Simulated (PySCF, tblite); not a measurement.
Isomers of C2H10FNSi2. Calculated harmonic vibrations of the isolated species, GFN2-xTB (tblite), most abundant isotopes, no scaling. Against measured fundamentals such values can be off by several per cent, at times by over 20. Modes of hydrogen on silicon can be 10 to 20 % off. One conformer each.

Electronic energies: PBE0/pcSseg-1 single points on the GFN2-xTB geometries (PySCF, gas phase).

```json
{"SMILES": "N[SiH2][C@@H](F)C[SiH3]", "electronic energy, lowest = 0 (kcal/mol)": "51.6"}
{"SMILES": "C[Si@@](N)([SiH3])CF", "electronic energy, lowest = 0 (kcal/mol)": "41.8"}
{"SMILES": "CN[C@H]([SiH3])[SiH2]F", "electronic energy, lowest = 0 (kcal/mol)": "38.6"}
{"SMILES": "CN[Si@@](C)(F)[SiH3]", "electronic energy, lowest = 0 (kcal/mol)": "0.0"}
{"SMILES": "CCN([SiH3])[SiH2]F", "electronic energy, lowest = 0 (kcal/mol)": "5.0"}
{"SMILES": "NCC[SiH2][SiH2]F", "electronic energy, lowest = 0 (kcal/mol)": "22.0"}
```

Problem. How do GFN2-xTB zero-point energies change the relative energies?

Solution. 
| SMILES | ZPE (kcal/mol) | of it from modes above 1550 cm⁻¹ | electronic (kcal/mol) | with ZPE, lowest = 0 (kcal/mol) | lowest mode (cm⁻¹) | rings |
| --- | --- | --- | --- | --- | --- | --- |
| CN[Si@@](C)(F)[SiH3] | 73.3 | 40.3 | 0.0 | 0.0 | 11 | 0 |
| CCN([SiH3])[SiH2]F | 72.0 | 37.6 | 5.0 | 3.8 | 34 | 0 |
| NCC[SiH2][SiH2]F | 74.0 | 39.2 | 22.0 | 22.7 | 50 | 0 |
| CN[C@H]([SiH3])[SiH2]F | 71.3 | 38.0 | 38.6 | 36.6 | 27 | 0 |
| C[Si@@](N)([SiH3])CF | 72.3 | 41.0 | 41.8 | 40.7 | 12i | 0 |
| N[SiH2][C@@H](F)C[SiH3] | 70.4 | 38.8 | 51.6 | 48.7 | 42 | 0 |

The zero-point energies span 3.6 kcal/mol, from `N[SiH2][C@@H](F)C[SiH3]` to `NCC[SiH2][SiH2]F`. Slightly imaginary modes are left out of the zero-point energy: `C[Si@@](N)([SiH3])CF` 11.8i cm⁻¹. The order is unchanged.

Problem. And how do the electronic energies of GFN2-xTB itself compare?

Solution. `CN[Si@@](C)(F)[SiH3]` 39.7; `CCN([SiH3])[SiH2]F` 0.0; `NCC[SiH2][SiH2]F` 50.5; `CN[C@H]([SiH3])[SiH2]F` 50.7; `C[Si@@](N)([SiH3])CF` 86.8; `N[SiH2][C@@H](F)C[SiH3]` 72.3 kcal/mol, lowest = 0. Against the energies above, taken from the same isomer `CN[Si@@](C)(F)[SiH3]`, the largest difference is 44.7 kcal/mol.

Problem. What do entropy and thermal enthalpy add at 298.15 K and 1 bar (rigid rotor, harmonic oscillator, one conformer each)?

Solution. 
```tsv
SMILES	point group	symmetry number	S (cal/(mol K))	H − H(0) (kcal/mol)	ZPE + H − H(0) − TS (kcal/mol)
CCN([SiH3])[SiH2]F	C1	1	97.9	6.76	49.6
NCC[SiH2][SiH2]F	C1	1	93.3	6.43	52.6
CN[C@H]([SiH3])[SiH2]F	C1	1	99.1	6.94	48.6
N[SiH2][C@@H](F)C[SiH3]	C1	1	99.2	7.04	47.9
```

Not tabulated: `CN[Si@@](C)(F)[SiH3]` (lowest mode only 11 cm⁻¹); `C[Si@@](N)([SiH3])CF` (lowest mode only 12i cm⁻¹).

Wall time of the runs with 16 atoms in the input: PBE0/pcSseg-1 NMR shielding in PySCF (6 runs), 22 to 44 s each. They ran on one thread of Arm Neoverse N1 or Arm Neoverse V1. The hosts were shared with other jobs.
